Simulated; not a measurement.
All-electron atom: the plutonium ion Pu4+ in [Xe] 4f14 5d10 5f4 6s1.75 6p6 7p0.25 (fractional occupations, a model configuration).

Method: scalar-relativistic Kohn-Sham, MS2 meta-GGA, spin-unpolarised, spherical densities, finite nucleus; meta-GGA in the generalised Kohn-Sham scheme; Fermi nuclear charge, rms radius 5.8948 fm; computed with a radial shooting solver on a logarithmic mesh with Libxc functionals.

Energy parts (hartree):
part                       energy
total                 -29545.2709
kinetic                35017.7908
electron-nucleus      -74893.4044
Hartree                10817.4341
exchange-correlation    -487.0914

Orbitals (lengths in bohr, moments of r in powers of bohr):
| orbital | occ. | eigenvalue (hartree) | <r^4> |
|---|---|---|---|
| 1s | 2 | -4494.157 | 1.746e-07 |
| 2s | 2 | -849.1488 | 0.00002363 |
| 2p | 6 | -700.5587 | 0.00002199 |
| 3s | 2 | -217.3508 | 0.0008313 |
| 3p | 6 | -176.2316 | 0.001009 |
| 3d | 10 | -141.6422 | 0.0007823 |
| 4s | 2 | -57.45873 | 0.01658 |
| 4p | 6 | -44.01164 | 0.02323 |
| 4d | 10 | -30.83289 | 0.02906 |
| 4f | 14 | -17.05099 | 0.03238 |
| 5s | 2 | -14.11391 | 0.2913 |
| 5p | 6 | -9.92927 | 0.4785 |
| 5d | 10 | -5.58732 | 0.9489 |
| 5f | 4 | -1.64414 | 5.690 |
| 6s | 1.75 | -3.34728 | 6.290 |
| 6p | 6 | -2.29030 | 13.26 |
| 7p | 0.25 | -0.89676 | 268.6 |

The highest occupied level is 7p at -24.402 eV. Summed over all electrons, <r^2> = 49.55 bohr^2, which gives a Langevin (diamagnetic) susceptibility term of -39.2 x 10^-6 cm^3/mol. The density falls to 0.001 e/bohr^3 at r = 3.61 bohr.

Time and hardware: the calculation behind this took 0.2 s of wall time on one thread (processor not recorded).
